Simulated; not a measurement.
Calculated with an electronic-structure code (gas phase, PBE0-D4/def2-TZVP geometries, no zero-point term in ΔE). CCSD(T)/CBS adds triple-zeta CCSD(T) − MP2 to the extrapolated MP2 energy (def2 sets, frozen cores). Functionals use def2-TZVPP. One conformer a species, not always the lowest.

Consider the formal exchange of groups at the Si–S bond: `CO[SiH](O)S` + `OCO[SiH2]O` → `CO[SiH](O)O[SiH2]O` + `OCS`.

`CO[SiH](O)S`:

```xyz
11

C    -1.232    0.629    1.063
O    -0.744    0.297   -0.220
Si    0.513   -0.713   -0.489
O     0.683   -0.775   -2.111
S     2.329   -0.071    0.406
H    -1.607   -0.256    1.588
H    -0.452    1.095    1.673
H    -2.054    1.335    0.940
H     0.252   -2.039    0.121
H    -0.096   -0.539   -2.620
H     2.409    1.038   -0.351
```

`OCO[SiH2]O`:

```xyz
11

O     0.720   -1.026   -1.198
C    -0.524   -0.383   -1.212
O    -0.532    0.769   -0.423
Si   -0.255    0.688    1.204
O     1.313    0.408    1.585
H     1.355   -0.456   -1.642
H    -0.807   -0.079   -2.225
H    -1.239   -1.122   -0.836
H    -1.122   -0.398    1.738
H    -0.585    2.017    1.751
H     1.675   -0.419    1.260
```

`CO[SiH](O)O[SiH2]O`:

Z-matrix (Å, degrees):
```
C
O 1 1.415
H 1 1.095 2 111.1
H 1 1.093 2 111.0 3 -121.5
H 1 1.091 2 108.2 3 119.0
Si 2 1.638 1 123.7 3 63.7
O 6 1.618 2 106.1 1 172.6
O 6 1.633 2 106.4 1 51.7
H 6 1.478 2 112.0 1 -68.5
Si 7 1.647 6 136.4 2 -7.8
H 8 0.958 6 118.8 2 -169.4
O 10 1.634 7 110.1 6 30.8
H 10 1.485 7 107.5 6 -91.3
H 10 1.478 7 108.8 6 148.7
H 12 0.964 10 114.1 7 -34.3
```

`OCS`:

Z-matrix (Å, degrees):
```
C
S 1 1.793
O 1 1.405 2 110.6
H 1 1.095 2 109.2 3 123.4
H 1 1.097 2 104.5 3 -120.8
H 2 1.343 1 96.4 3 -70.0
H 3 0.962 1 108.1 2 177.5
```

```
             level  ΔE (eV)
           PBE0-D4    -0.64
SCS-MP2/def2-TZVPP    -0.76
   CCSD/def2-TZVPP    -0.75
     HF/def2-QZVPP    -0.83
```

**Question.** What does CCSD(T)/CBS give? (An estimate is asked.)

**Answer.** The program gave: -0.76 eV. The listed levels differ from it by 0.12, 0.00, 0.01, -0.07 eV.

Largest T1 diagnostic among the species: 0.012.

In def2-TZVPP, CCSD(T) changes the Hartree–Fock value by +0.07 eV (the triples alone add +0.02 eV) and MP2 changes it by +0.05 eV. From PBE to PBE0 (25 % exact exchange), in def2-TZVPP and without D4, ΔE moves by −0.05 eV.

CCSD(T)/CBS has its own doubt, a few kJ/mol and more with outer-core shells, so smaller differences from it don't rank the levels.

Wall times of runs on species here (7 to 15 atoms): PBE0-D4/def2-TZVPP single point (4 runs), 1.2 to 3.6 s each on 2 to 4 threads, plus one NVIDIA H100 GPU for one of the runs; MP2/def2-QZVPP single point (4 runs), 6.5 to 29 s each on 2 to 4 threads, plus one NVIDIA H100 GPU for one of the runs; PBE0-D4/def2-TZVP vibrational analysis, 35 s on 2 threads; PBE0-D4/def2-TZVP relaxation (4 runs), 11 s to 2.1 min each on 2 to 4 threads, plus one NVIDIA H100 GPU for one of the runs; CCSD(T)/def2-TZVPP single point (4 runs), 12 s to 3.3 min each on 2 to 4 threads, plus one NVIDIA H100 GPU for one of the runs. They ran on various AMD EPYC, Arm Neoverse and Intel Xeon processors. The hosts and some GPUs were shared, so the times are rough. The program was a development build.
